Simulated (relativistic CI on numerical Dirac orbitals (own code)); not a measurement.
**Energy levels of Ts¹⁶⁺**

Method of calculation: Dirac-Coulomb-Breit CI, KLI orbitals optimised for each configuration, model QED (radiative potential, 1s self-energy scaled to tabulated hydrogen-like ionisation energies up to Z = 110 and extrapolated), unscaled Slater integrals (own radial code, finite nucleus).

Configuration list (outside the closed core [Xe] 4f14 5d10): 5f14.6s2.6p6.6d, 5f14.6s2.6p6.7s, 5f14.6s2.6p6.6f, 5f14.6s2.6p5.6d2, 5f14.6s2.6p6.7p, 5f14.6s2.6p6.5g, 5f14.6s2.6p6.6g, 5f14.6s2.6p5.6d.6f, 5f14.6s2.6p6.7d, 5f14.6s.6p6.6d2, 5f13.6s2.6p6.6d.5g, 5f14.6s2.6p6.8s, 5f14.6s2.6p5.6d.7s, 5f13.6s2.6p6.6d2, 5f14.6s2.6p5.6d.6g, 5f14.6s2.6p6.8p, 5f14.6s2.6p6.7f, 5f14.6s.6p6.6d.6f, 5f14.6s2.6p5.6d.7p, 5f14.6s2.6p5.6d.5g, 5f13.6s2.6p6.6d.7s, 5f14.6s2.6p6.9s, 5f14.6p6.6d3, 5f14.6p5.6d4. Double excitations out of closed p, d and f shells are left out; levels of such configurations are missing from the list, as are those of other unlisted configurations, and high levels can miss mixing partners. These lack a partner that the ground configuration has and come out too high: 5f14.6s2.6p5.6d.6f, 5f13.6s2.6p6.6d.5g, 5f14.6s2.6p5.6d.7s, 5f13.6s2.6p6.6d2, 5f14.6s2.6p5.6d.6g.

The lowest level is 5f14.6s2.6p6.6d 2D_3/2, with 100 % of that term; Hund's rules for 5f14.6s2.6p6.6d give 2D with J = 3/2, in agreement.

```tsv
No.	Configuration	Term	J	E (eV)	%	jj configuration (%)
1	5f14.6s2.6p6.6d	2D	3/2	0.000	100	6d3/2 (100)
2	5f14.6s2.6p6.6d	2D	5/2	9.002	100	6d5/2 (100)
3	5f14.6s2.6p6.7s	2S	1/2	39.815	99	7s (99)
4	5f14.6s2.6p6.7p	2P°	1/2	60.009	94	7p1/2 (94)
5	6p5.6d2(3F)	4D°	3/2	62.823	43	6p3/2^3 6d3/2^2 (97)
6	6p5.6d2(3F)	4D°	1/2	63.145	84	6p3/2^3 6d3/2^2 (85)
7	6p5.6d2(3F)	4F°	5/2	64.302	36	6p3/2^3 6d3/2^2 (95)
8	6p5.6d2(3F)	2G°	7/2	65.162	33	6p3/2^3 6d3/2^2 (98)
9	6p5.6d2(1S)	2P°	3/2	68.215	27	6p3/2^3 6d3/2^2 (93)
10	6p5.6d2(3F)	4D°	5/2	70.665	45	6p3/2^3 6d3/2 6d5/2 (98)
11	6p5.6d2(3F)	4G°	9/2	72.148	69	6p3/2^3 6d3/2 6d5/2 (99)
12	6p5.6d2(3P)	4D°	7/2	72.188	39	6p3/2^3 6d3/2 6d5/2 (94)
13	6p5.6d2(3F)	4D°	3/2	73.078	42	6p3/2^3 6d3/2 6d5/2 (93)
14	6p5.6d2(3F)	2F°	5/2	73.213	38	6p3/2^3 6d3/2 6d5/2 (96)
15	6p5.6d2(1G)	2H°	11/2	73.820	61	6p3/2^3 6d3/2 6d5/2 (96)
16	6p5.6d2(3F)	2G°	7/2	74.215	46	6p3/2^3 6d3/2 6d5/2 (98)
17	6p5.6d2(3P)	2S°	1/2	75.135	32	6p3/2^3 6d3/2 6d5/2 (98)
18	6p5.6d2(1D)	2F°	7/2	75.999	34	6p3/2^3 6d3/2 6d5/2 (96)
19	6p5.6d2(3P)	2D°	5/2	76.089	35	6p3/2^3 6d3/2 6d5/2 (88)
20	6p5.6d2(3P)	2D°	3/2	76.818	33	6p3/2^3 6d3/2 6d5/2 (97)
21	6p5.6d2(1G)	2G°	9/2	77.202	60	6p3/2^3 6d3/2 6d5/2 (96)
22	6p5.6d2(1G)	2F°	5/2	77.318	38	6p3/2^3 6d3/2 6d5/2 (60)
23	5f14.6s2.6p6.6f	2F°	7/2	80.882	44	6p3/2^3 6d5/2^2 (55)
24	6p5.6d2(3F)	2D°	3/2	81.154	48	6p3/2^3 6d3/2 6d5/2 (93)
25	6p5.6d2(3F)	4G°	11/2	81.238	61	6p3/2^3 6d5/2^2 (96)
26	5f14.6s2.6p6.5g	2G	7/2	81.466	100	5g7/2 (100)
27	5f14.6s2.6p6.5g	2G	9/2	82.016	100	5g9/2 (100)
28	6p5.6d2(1D)	2D°	5/2	82.089	54	6p3/2^3 6d5/2^2 (97)
29	6p5.6d2(1G)	2G°	9/2	83.244	48	6p3/2^3 6d5/2^2 (95)
30	6p5.6d2(1D)	2P°	1/2	83.455	74	6p3/2^3 6d3/2 6d5/2 (60)
31	6p5.6d2(3P)	2P°	1/2	85.136	57	6p3/2^3 6d5/2^2 (71)
32	6p5.6d2(1D)	2F°	7/2	85.193	39	6p3/2^3 6d5/2^2 (73)
33	5f14.6s2.6p6.6f	2F°	5/2	87.437	52	6f5/2 (52)
34	5f14.6s2.6p6.7p	2P°	3/2	88.052	86	7p3/2 (86)
35	6p5.6d2(1S)	2P°	3/2	88.827	55	6p3/2^3 6d5/2^2 (93)
36	6p5.6d2(3F)	2F°	7/2	90.306	31	6p3/2^3 6d5/2^2 (63)
37	6p5.6d2(3P)	2P°	3/2	91.839	52	6p3/2^3 6d5/2^2 (83)
38	6p5.6d2(3F)	2D°	5/2	91.929	58	6p3/2^3 6d5/2^2 (90)
39	5f14.6s2.6p5.6d.7s	4P°	1/2	102.265	90	6p3/2^3 6d3/2 7s (98)
40	5f14.6s2.6p5.6d.7s	4P°	3/2	104.266	63	6p3/2^3 6d3/2 7s (92)
41	5f14.6s2.6p5.6d.7s	4D°	5/2	105.736	36	6p3/2^3 6d3/2 7s (98)
42	5f14.6s2.6p5.6d.7s	4F°	7/2	105.802	50	6p3/2^3 6d3/2 7s (97)
43	5f14.6s2.6p5.6d.7s	2P°	1/2	106.171	72	6p3/2^3 6d3/2 7s (94)
44	5f14.6s2.6p5.6d.7s	2D°	3/2	107.370	53	6p3/2^3 6d3/2 7s (98)
45	5f14.6s2.6p5.6d.7s	2F°	5/2	107.461	55	6p3/2^3 6d3/2 7s (96)
46	5f14.6s2.6p5.6d.7s	4F°	9/2	112.539	100	6p3/2^3 6d5/2 7s (100)
47	5f14.6s2.6p5.6d.7s	2D°	5/2	114.359	52	6p3/2^3 6d5/2 7s (97)
48	5f14.6s2.6p5.6d.7s	2F°	7/2	115.305	77	6p3/2^3 6d5/2 7s (97)
49	5f14.6s2.6p5.6d.7s	2D°	3/2	115.625	49	6p3/2^3 6d5/2 7s (98)
50	5f14.6s2.6p5.6d.7s	4D°	7/2	116.148	64	6p3/2^3 6d5/2 7s (99)
51	5f14.6s2.6p6.7d	2D	3/2	117.414	98	7d3/2 (98)
52	5f14.6s2.6p5.6d.7s	2D°	5/2	118.115	58	6p3/2^3 6d5/2 7s (98)
53	5f14.6s2.6p6.7d	2D	5/2	121.591	99	7d5/2 (99)
54	5f14.6s2.6p5.6d.7p	4D	1/2	122.557	74	6p3/2^3 6d3/2 7p1/2 (99)
55	5f14.6s2.6p5.6d.7s	2P°	1/2	124.598	67	6p3/2^3 6d5/2 7s (91)
56	5f14.6s2.6p5.6d.7p	4D	3/2	124.601	43	6p3/2^3 6d3/2 7p1/2 (94)
57	5f14.6s2.6p5.6d.7s	2P°	3/2	124.719	58	6p3/2^3 6d5/2 7s (89)
58	5f14.6s2.6p5.6d.7p	4P	1/2	125.679	49	6p3/2^3 6d3/2 7p1/2 (93)
59	5f14.6s2.6p5.6d.7p	2G	7/2	125.883	37	6p3/2^3 6d3/2 7p1/2 (99)
60	5f14.6s2.6p5.6d.7p	4F	5/2	126.038	31	6p3/2^3 6d3/2 7p1/2 (99)
61	5f14.6s2.6p5.6d.7p	4D	3/2	127.274	27	6p3/2^3 6d3/2 7p1/2 (96)
62	5f14.6s2.6p5.6d.7p	2D	5/2	127.332	32	6p3/2^3 6d3/2 7p1/2 (97)
63	5f13.6d2(1D)	2F°	7/2	128.964	33	5f7/2^7 6d3/2^2 (98)
64	5f13.6d2(3F)	4D°	5/2	129.418	31	5f7/2^7 6d3/2^2 (97)
65	5f13.6d2(3F)	4P°	3/2	129.668	33	5f7/2^7 6d3/2^2 (97)
66	5f13.6d2(3F)	2I°	11/2	129.818	38	5f7/2^7 6d3/2^2 (98)
67	5f13.6d2(1D)	2G°	9/2	129.956	28	5f7/2^7 6d3/2^2 (99)
68	5f14.6s2.6p6.8s	2S	1/2	132.504	99	8s (99)
69	5f14.6s2.6p5.6d.7p	4D	7/2	133.813	52	6p3/2^3 6d5/2 7p1/2 (98)
70	5f13.6d2(1S)	2F°	7/2	134.012	28	5f7/2^7 6d3/2^2 (94)
```

Energies count from the lowest computed level; ° marks odd parity. Percentages are summed over parent terms; the parents shown are those of the largest component, closed shells are left out there. Filled j subshells are mostly left out of the jj labels.

The mean weight of the leading LS term, summed over parents, in these 70 levels is 56 %, and that of the leading jj configuration (from the same eigenvectors) 92 %, so jj coupling describes them better and the LS labels are nominal.

At this charge energies of transitions that change n are usually good to better than 1 %, and those within a shell (Δn = 0) to a few per cent.

LS names give the leading component of a level, which can be under half, so a name can repeat, a term be missing and a line seem to break the LS rules.

Time and hardware: the calculation behind this needed 2.7 s of wall time on one thread of Intel Xeon 6975P-C (Granite Rapids). The host was shared with other jobs, which can slow a run.
